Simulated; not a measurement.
trans-Mn(NH3)2(malonaldehydate)2 (C₆H₁₂MnN₂O₄). Total charge 0; sextet. Geometry PBE-D4/def2-SVP, basis def2-TZVP.

```json
{"run": "A", "HOMO (eV)": "-3.81", "LUMO (eV)": "-2.01"}
{"run": "B", "HOMO (eV)": "-3.38", "LUMO (eV)": "-2.28"}
{"run": "C", "HOMO (eV)": "-5.39", "LUMO (eV)": "-1.19"}
{"run": "D", "HOMO (eV)": "-7.69", "LUMO (eV)": "0.97"}
```

Single mean-field runs in def2-TZVP are fitted with def2-universal-jkfit.

HOMO and LUMO are taken over both spins.

Q: The runs used PBE, PBE0, r2SCAN, ωB97X-V. Estimate which is which.

A: A r2SCAN (0 % exact exchange); B PBE (0 % exact exchange); C PBE0 (25 % exact exchange); D ωB97X-V (range-separated). Exact exchange lowers occupied and raises empty levels; among semilocal functionals meta-GGAs tend to open the gap a little, and such runs are hard to tell apart. The gap grows from 1.11 eV (PBE) to 8.66 eV (ωB97X-V).

Run times: 4 timed runs behind this (inputs of 25 atoms) took 11 to 16 s of wall time each, on one NVIDIA H100 GPU, with 2 threads of AMD EPYC 7R13. The hosts and some GPUs were shared with other jobs. The program was a development build.
